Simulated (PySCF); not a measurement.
Ga2(mu-NH2)2(Cl)4 (Cl4Ga2H4N2), SMILES [NH2][Ga]([Cl])[Cl].[NH2][Ga]([Cl])[Cl] (of the two monomers; the molecule is their bridged dimer), neutral, multiplicity 1. Atoms are numbered in the order given.

```xyz
12

Ga     0.0000     0.0000     1.4487
Ga     0.0000     0.0000    -1.4487
N      1.3794     0.0000     0.0000
H      1.9841     0.8248     0.0000
H      1.9841    -0.8248     0.0000
Cl     0.0000    -1.8908     2.5003
Cl     0.0000     1.8908     2.5003
N     -1.3794     0.0000     0.0000
H     -1.9841     0.8248     0.0000
H     -1.9841    -0.8248     0.0000
Cl     0.0000    -1.8908    -2.5003
Cl     0.0000     1.8908    -2.5003
```
Charge 0, spin multiplicity 1.

Geometry optimised at B3LYP-D3(BJ)/def2-SVP. The isomer is the one that the SMILES or the coordinates give; other isomers of the formula were not compared. One conformer was computed; it need not be the lowest.

Method: PBE/def2-SVP run with PySCF.

Atomic charges (e):

```
atom  Löwdin  Mulliken
----  ------  --------
Ga1    -0.27       ___
Ga2    -0.27       ___
N3     -0.03       ___
H4      0.11       ___
H5      0.11       ___
Cl6     0.04       ___
Cl7     0.04       ___
N8     -0.03       ___
H9      0.11       ___
H10     0.11       ___
Cl11    0.04       ___
Cl12    0.04       ___
```

Task: What belongs in the gaps? (The exact figures need the calculation; the answer reports its results.)

Result: 
- Ga1, Mulliken: 0.46
- Ga2, Mulliken: 0.46
- N3, Mulliken: -0.35
- H4, Mulliken: 0.17
- H5, Mulliken: 0.17
- Cl6, Mulliken: -0.23
- Cl7, Mulliken: -0.23
- N8, Mulliken: -0.35
- H9, Mulliken: 0.17
- H10, Mulliken: 0.17
- Cl11, Mulliken: -0.23
- Cl12, Mulliken: -0.23
